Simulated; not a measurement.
## Molecular dynamics of BClHOSi, charge -1

Input:

```yaml
crystal:
  periodic: [false, false, false]
  atoms:
    - { symbol: O, position_ang: [0.290984, 2.216282, -0.418961] }
    - { symbol: Si, position_ang: [0.332579, 0.715809, 0.107793] }
    - { symbol: B, position_ang: [-0.683367, -0.901667, -0.337811] }
    - { symbol: Cl, position_ang: [-0.281189, -2.51818, -1.007621] }
    - { symbol: H, position_ang: [0.341003, 0.487756, 1.6566] }
total_charge: -1
basis:
  gaussian: { orbitals: def2-SVP }
hamiltonian:
  xc: pbe
  dispersion: d4
md:
  timestep: 1.0
  n_steps: 300
  ensemble: nvt_langevin
  temperature: 400.0
  initial_velocities: maxwell_boltzmann
  seed: 152273
  friction: 0.01
```

Launched with:

```bash
$ dft run input.yaml --threads 1 --pin off --max-ram 2048MiB --backend cpu --events-out ev --progress --plain --runs-dir out
```

It starts from a relaxed structure.

Output, in part (step lines, the closing report, with atoms numbered from 0):

```
md step     0: t =     0.00 fs  T =   320.0 K  F+E_penalty+E_count = -23119.00357078 eV  E_kin = 0.206816 eV  (47 SCF iters)
[... lines left out ...]
Total energy: -23118.93143066 eV, -849.6050595022 hartree
Atom 0 at     1.875466     1.603701     0.160210 Å, force     0.345054     0.394935     0.077216 eV/Å
Atom 1 at     0.956110     0.377844     0.544860 Å, force    -0.106437     0.078419    -0.203662 eV/Å
Atom 2 at    -0.463712    -0.577181    -0.385669 Å, force     0.128378     0.231308    -0.078991 eV/Å
Atom 3 at    -0.573540    -2.311600    -0.703067 Å, force    -0.320698    -0.786444    -0.189042 eV/Å
Atom 4 at    -0.009203     0.468040     1.765407 Å, force    -0.046297     0.081783     0.394479 eV/Å
Dipole moment:    -0.207659    -1.051624    -0.168046 e Å
```

The steps, from the saved trajectory:

```csv
time (fs),T (K),potential energy less start (eV)
0.0,320,0.000
10.0,248,0.019
20.0,233,0.043
30.0,212,0.048
40.0,253,0.044
50.0,225,0.041
60.0,341,0.073
70.0,330,0.085
80.0,331,0.076
90.0,327,0.062
100.0,268,0.108
110.0,363,0.098
120.0,309,0.115
130.0,320,0.113
140.0,348,0.151
150.0,288,0.217
160.0,233,0.199
170.0,213,0.139
180.0,201,0.152
190.0,287,0.132
200.0,350,0.186
210.0,436,0.111
220.0,269,0.218
230.0,369,0.182
240.0,368,0.222
250.0,468,0.130
260.0,363,0.117
270.0,380,0.044
280.0,446,0.052
290.0,315,0.109
300.0,411,0.072
```

All steps were run. The mean temperature of the second half is 15 % below the set value. A run of 0.3 ps of so small a system gives no equilibrium averages. Limits of this set-up: an anion without diffuse functions, the dipole of an ion depends on the origin.

The same pairs are bonded in the first frame and the last. Pairs count as bonded within 1.25 times the sum of covalent radii (0.12 Å more for H–H).

Last frame:

```xyz
5
Properties=species:S:1:pos:R:3
O 1.875 1.604 0.160
Si 0.956 0.378 0.545
B -0.464 -0.577 -0.386
Cl -0.574 -2.312 -0.703
H -0.009 0.468 1.765
```

Time of the run: 7.6 min on 1 thread of Arm Neoverse V1 (shared host), peak memory 0.11 GiB.
